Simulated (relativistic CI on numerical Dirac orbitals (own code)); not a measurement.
**Rn⁶⁷⁺: computed level list**

Computed by Dirac-Coulomb-Breit CI, KLI orbitals optimised for each configuration, QED by a radiative potential, unscaled Slater integrals (own radial code, finite nucleus).

Configuration list (outside the closed core [Ne]): 3s²3p⁶3d, 3s²3p⁵3d², 3s3p⁶3d², 3s²3p⁶4s, 3s²3p⁶4p, 3s²3p⁶4d, 3s²3p⁵3d4s, 3s²3p⁶4f, 3s²3p⁵3d4p, 3s²3p⁵3d4d, 3s²3p⁵3d4f, 3s3p⁶3d4s, 3p⁶3d²4p, 3s3p⁶3d4p, 3s²3p⁶5s, 3s3p⁶3d4d, 3s²3p⁶5p, 3s3p⁶3d4f, 3s²3p⁶5d, 3s²3p⁶5f, 3s²3p⁶5g, 3p⁶3d³, 3p⁵3d⁴, 3p⁵3d³4s, 3p⁶3d²4s, 3p⁵3d²4s², 3p⁶3d²4d, 3p⁵3d³4d, 3p⁵3d²4s4d. Double excitations out of closed p, d and f shells are left out; levels of such configurations are missing from the list, as are those of other unlisted configurations, and high levels can miss mixing partners. These lack a partner that the ground configuration has and come out too high: 3s²3p⁵3d4p, 3s²3p⁵3d4f.

The lowest level is 3s²3p⁶3d ²D3/2, with 100 % of that term; Hund's rules for 3s²3p⁶3d give ²D with J = 3/2, in agreement.

```tsv
No.	Configuration	Term	J	E (eV)	%	Next component (%)	Landé g	jj configuration (%)
1	3s²3p⁶3d	²D	3/2	0.00	100		0.781	3d3/2 (100)
2	3s²3p⁶3d	²D	5/2	156.03	100		1.183	3d5/2 (100)
3	3s²3p⁵3d²	⁴D°	3/2	309.55	36	27 ⁴F°	0.933	3p3/2^3 3d3/2^2 (100)
4	3s²3p⁵3d²	⁴D°	1/2	314.00	78	19 ²P°	0.161	3p3/2^3 3d3/2^2 (97)
5	3s²3p⁵3d²	⁴F°	5/2	318.20	32	24 ²D°	0.991	3p3/2^3 3d3/2^2 (99)
6	3s²3p⁵3d²	²G°	7/2	320.16	36	28 ⁴G°	1.006	3p3/2^3 3d3/2^2 (100)
7	3s²3p⁵3d²	²P°	3/2	350.08	35	20 ⁴P°	1.310	3p3/2^3 3d3/2^2 (99)
8	3s²3p⁵3d²	⁴D°	5/2	457.94	49	22 ²F°	1.239	3p3/2^3 3d3/2 3d5/2 (100)
9	3s²3p⁵3d²	⁴G°	9/2	462.63	70	20 ²G°	1.157	3p3/2^3 3d3/2 3d5/2 (100)
10	3s²3p⁵3d²	⁴F°	7/2	467.29	48	27 ⁴D°	1.221	3p3/2^3 3d3/2 3d5/2 (99)
11	3s²3p⁵3d²	⁴D°	3/2	472.66	48	33 ²D°	1.086	3p3/2^3 3d3/2 3d5/2 (98)
12	3s²3p⁵3d²	⁴P°	5/2	474.59	41	30 ²F°	1.215	3p3/2^3 3d3/2 3d5/2 (99)
13	3s²3p⁵3d²	²H°	11/2	475.78	73	27 ⁴G°	1.121	3p3/2^3 3d3/2 3d5/2 (99)
14	3s²3p⁵3d²	²G°	7/2	477.93	42	30 ²F°	1.085	3p3/2^3 3d3/2 3d5/2 (100)
15	3s²3p⁵3d²	²S°	1/2	486.72	35	30 ⁴P°	1.614	3p3/2^3 3d3/2 3d5/2 (100)
16	3s²3p⁵3d²	²F°	7/2	491.82	36	32 ²G°	1.113	3p3/2^3 3d3/2 3d5/2 (99)
17	3s²3p⁵3d²	⁴D°	5/2	494.01	49	39 ²D°	1.243	3p3/2^3 3d3/2 3d5/2 (100)
18	3s²3p⁵3d²	²G°	9/2	497.66	64	20 ²H°	1.087	3p3/2^3 3d3/2 3d5/2 (99)
19	3s²3p⁵3d²	⁴S°	3/2	498.67	37	29 ²D°	1.448	3p3/2^3 3d3/2 3d5/2 (99)
20	3s²3p⁵3d²	²D°	3/2	521.39	46	25 ⁴F°	0.865	3p3/2^3 3d3/2 3d5/2 (98)
21	3s²3p⁵3d²	²F°	5/2	529.17	81	11 ²D°	0.873	3p3/2^3 3d3/2 3d5/2 (98)
22	3s²3p⁵3d²	²P°	1/2	536.65	74	20 ⁴D°	0.625	3p3/2^3 3d3/2 3d5/2 (96)
23	3s²3p⁵3d²	⁴G°	11/2	617.91	73	27 ²H°	1.207	3p3/2^3 3d5/2^2 (99)
24	3s²3p⁵3d²	²D°	5/2	628.34	53	19 ²F°	1.198	3p3/2^3 3d5/2^2 (100)
25	3s²3p⁵3d²	⁴F°	9/2	631.20	50	42 ²G°	1.190	3p3/2^3 3d5/2^2 (99)
26	3s²3p⁵3d²	²F°	7/2	635.63	51	41 ⁴D°	1.225	3p3/2^3 3d5/2^2 (99)
27	3s²3p⁵3d²	²P°	1/2	644.90	59	26 ²S°	1.105	3p3/2^3 3d5/2^2 (100)
28	3s²3p⁵3d²	²F°	7/2	662.95	46	31 ⁴D°	1.162	3p3/2^3 3d5/2^2 (98)
29	3s²3p⁵3d²	²P°	3/2	674.06	52	27 ²D°	1.264	3p3/2^3 3d5/2^2 (100)
30	3s²3p⁵3d²	²D°	5/2	686.57	57	14 ²F°	1.159	3p3/2^3 3d5/2^2 (98)
31	3s²3p⁵3d²	²P°	3/2	688.97	60	13 ²D°	1.282	3p3/2^3 3d5/2^2 (98)
32	3s²3p⁵3d²	⁴G°	5/2	1030.52	48	40 ²F°	0.743	3p1/2 3p3/2^4 3d3/2^2 (100)
33	3s²3p⁵3d²	²P°	1/2	1083.76	53	34 ⁴D°	0.639	3p1/2 3p3/2^4 3d3/2^2 (99)
34	3s²3p⁵3d²	²D°	3/2	1087.26	53	27 ⁴F°	0.788	3p1/2 3p3/2^4 3d3/2^2 (99)
35	3s²3p⁵3d²	⁴G°	7/2	1177.65	49	22 ²G°	1.001	3p1/2 3p3/2^4 3d3/2 3d5/2 (100)
36	3s²3p⁵3d²	²D°	5/2	1180.72	26	23 ⁴F°	1.048	3p1/2 3p3/2^4 3d3/2 3d5/2 (100)
37	3s²3p⁵3d²	⁴D°	3/2	1188.19	40	26 ²D°	1.140	3p1/2 3p3/2^4 3d3/2 3d5/2 (100)
38	3s²3p⁵3d²	⁴P°	1/2	1191.88	48	28 ⁴D°	1.747	3p1/2 3p3/2^4 3d3/2 3d5/2 (100)
39	3s²3p⁵3d²	²H°	9/2	1194.63	54	32 ²G°	1.002	3p1/2 3p3/2^4 3d3/2 3d5/2 (100)
40	3s²3p⁵3d²	²D°	5/2	1227.97	36	24 ⁴D°	1.129	3p1/2 3p3/2^4 3d3/2 3d5/2 (99)
41	3s²3p⁵3d²	²F°	7/2	1231.79	54	26 ²G°	1.097	3p1/2 3p3/2^4 3d3/2 3d5/2 (99)
42	3s²3p⁵3d²	²P°	3/2	1239.84	42	21 ⁴D°	1.318	3p1/2 3p3/2^4 3d3/2 3d5/2 (99)
43	3s3p⁶3d²	⁴F	3/2	1310.54	74	23 ²D	0.502	3s 3d3/2^2 (99)
44	3s3p⁶3d²	⁴F	5/2	1322.52	40	30 ²F	1.030	3s 3d3/2^2 (99)
45	3s²3p⁵3d²	⁴D°	7/2	1335.90	38	29 ²F°	1.220	3p1/2 3p3/2^4 3d5/2^2 (99)
46	3s²3p⁵3d²	²G°	9/2	1344.84	41	22 ⁴G°	1.111	3p1/2 3p3/2^4 3d5/2^2 (100)
47	3s3p⁶3d²	⁴P	1/2	1348.10	52	33 ²S	2.117	3s 3d3/2^2 (99)
48	3s²3p⁵3d²	²P°	3/2	1349.28	30	27 ²D°	1.311	3p1/2 3p3/2^4 3d5/2^2 (100)
49	3s²3p⁵3d²	²F°	5/2	1354.47	39	32 ²D°	1.081	3p1/2 3p3/2^4 3d5/2^2 (100)
50	3s²3p⁵3d²	²P°	1/2	1382.71	74	19 ⁴D°	0.641	3p1/2 3p3/2^4 3d5/2^2 (99)
51	3s3p⁶3d²	⁴F	7/2	1462.61	86	10 ²F	1.197	3s 3d3/2 3d5/2 (99)
52	3s3p⁶3d²	⁴F	5/2	1467.55	53	24 ⁴P	1.160	3s 3d3/2 3d5/2 (99)
53	3s3p⁶3d²	⁴P	3/2	1475.83	84	9 ²D	1.543	3s 3d3/2 3d5/2 (100)
54	3s3p⁶3d²	²G	9/2	1482.70	71	29 ⁴F	1.158	3s 3d3/2 3d5/2 (99)
55	3s3p⁶3d²	²F	5/2	1486.67	57	29 ⁴P	1.097	3s 3d3/2 3d5/2 (99)
56	3s3p⁶3d²	²G	7/2	1493.50	75	25 ²F	0.935	3s 3d3/2 3d5/2 (100)
57	3s3p⁶3d²	²P	3/2	1496.12	50	26 ²D	1.082	3s 3d3/2 3d5/2 (98)
58	3s3p⁶3d²	²P	1/2	1503.43	70	29 ⁴P	1.251	3s 3d3/2 3d5/2 (99)
59	3s3p⁶3d²	⁴F	9/2	1620.35	71	29 ²G	1.251	3s 3d5/2^2 (99)
60	3s3p⁶3d²	²D	5/2	1636.61	51	42 ⁴P	1.327	3s 3d5/2^2 (100)
61	3s3p⁶3d²	²F	7/2	1644.72	65	21 ²G	1.086	3s 3d5/2^2 (99)
62	3s3p⁶3d²	²P	3/2	1651.61	48	42 ²D	1.073	3s 3d5/2^2 (99)
63	3s3p⁶3d²	²S	1/2	1672.79	66	19 ⁴P	1.905	3s 3d5/2^2 (99)
64	3p⁶3d³	²D	3/2	2662.01	42	40 ⁴F	0.740	3d3/2^3 (99)
65	3p⁶3d³	⁴F	5/2	2804.79	79	19 ²D	1.051	3d3/2^2 3d5/2 (100)
66	3p⁶3d³	⁴P	3/2	2812.76	38	34 ⁴F	1.147	3d3/2^2 3d5/2 (100)
67	3p⁶3d³	²H	9/2	2815.97	49	41 ²G	1.016	3d3/2^2 3d5/2 (100)
68	3p⁶3d³	²G	7/2	2817.49	51	26 ⁴F	1.022	3d3/2^2 3d5/2 (99)
69	3p⁶3d³	⁴P	1/2	2819.93	56	44 ²P	1.772	3d3/2^2 3d5/2 (100)
70	3p⁶3d³	²D	5/2	2850.85	50	25 ⁴P	1.198	3d3/2^2 3d5/2 (99)
```

Energies count from the lowest computed level; ° marks odd parity. Filled j subshells are mostly left out of the jj labels.

The mean weight of the leading LS term, summed over parents, in these 70 levels is 54 %, and that of the leading jj configuration (from the same eigenvectors) 99 %, so jj coupling describes them better and the LS labels are nominal.

At this charge energies of transitions that change n are usually good to better than 1 %, and those within a shell (Δn = 0) to a few per cent.

LS names give the leading component of a level, which can be under half, so a name can repeat, a term be missing and a line seem to break the LS rules.

Time and hardware: the run behind this took 2.2 s (wall time) on one thread of Intel Xeon 6975P-C (Granite Rapids). The host was shared, so the time is rough.
